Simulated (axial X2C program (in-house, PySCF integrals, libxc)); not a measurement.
Curves of MdI⁺ from open-shell CI on f13 s0

Calculated with an axial X2C code built on PySCF integrals: two-component X2C with atomic mean-field Coulomb and Gaunt terms, basis Md dyall-v2z, I dyall-v2z (cores contracted in-house). Orbitals come from Hartree–Fock averaged over the configuration Md f13 s0; CI then distributes these electrons over the f, s shells of Md.

Scan along the bond; masses Md 258.098 u, I 126.904 u. Energies in cm⁻¹ from the lowest point; levels are followed by energy order within each Ω. Lowest level at 2.844 Å: 100% f13.

```json
{"R (Å)": "2.645", "(1)Ω=1/2": "1852", "(1)Ω=3/2": "1993", "(1)Ω=5/2": "2392", "(1)Ω=7/2": "2946", "(2)Ω=1/2": "17686"}
{"R (Å)": "2.744", "(1)Ω=1/2": "419", "(1)Ω=3/2": "602", "(1)Ω=5/2": "1035", "(1)Ω=7/2": "1645", "(2)Ω=1/2": "16276"}
{"R (Å)": "2.844", "(1)Ω=1/2": "0", "(1)Ω=3/2": "206", "(1)Ω=5/2": "657", "(1)Ω=7/2": "1294", "(2)Ω=1/2": "15872"}
{"R (Å)": "2.958", "(1)Ω=1/2": "420", "(1)Ω=3/2": "639", "(1)Ω=5/2": "1093", "(1)Ω=7/2": "1739", "(2)Ω=1/2": "16303"}
{"R (Å)": "3.072", "(1)Ω=1/2": "1499", "(1)Ω=3/2": "1721", "(1)Ω=5/2": "2168", "(1)Ω=7/2": "2806", "(2)Ω=1/2": "17388"}
{"R (Å)": "3.200", "(1)Ω=1/2": "3219", "(1)Ω=3/2": "3437", "(1)Ω=5/2": "3869", "(1)Ω=7/2": "4486", "(2)Ω=1/2": "19111"}
{"R (Å)": "3.356", "(1)Ω=1/2": "5738", "(1)Ω=3/2": "5945", "(1)Ω=5/2": "6350", "(1)Ω=7/2": "6931", "(2)Ω=1/2": "21630"}
```

Problem. Fit the curves (1)Ω=1/2, (1)Ω=3/2, (1)Ω=5/2, (1)Ω=7/2, (2)Ω=1/2 near their minima.

Solution. From the open-shell CI curves, Te from the lowest:

```
   level  Te (cm⁻¹)  Re (Å)  ωe (cm⁻¹)
(1)Ω=1/2          0   2.845      171.1
(1)Ω=3/2        206   2.842      170.4
(1)Ω=5/2        656   2.841      169.3
(1)Ω=7/2       1293   2.838      167.7
(2)Ω=1/2      15872   2.843      171.0
```

Without dynamic correlation distances can be off by several hundredths of an Å (long for ionic bonds, short for multiple bonds) and the wavenumbers are rough.

The 5 lowest curves are shown; the next is (2)Ω=3/2, from 16264 cm⁻¹.

Dynamic correlation is missing, so gaps between terms are too wide and other configurations may lie lower; the lowest level listed is that of this model, not necessarily the ground state. At most 4 roots were kept for each Ω > 0 (twice that for Ω = 0) within 2.2 eV of the lowest, so higher up levels can be missing between those listed; levels with Ω > 0 are doubly degenerate and listed once, Ω = 0 levels singly. States that fill the shells left empty in the average are placed too high.

Cost: 9 timed runs behind this (inputs of 2 atoms) needed 4 to 73 s of wall time each (median 5.2 s), on one thread of Arm Neoverse N1. The hosts were shared, so the times are rough.
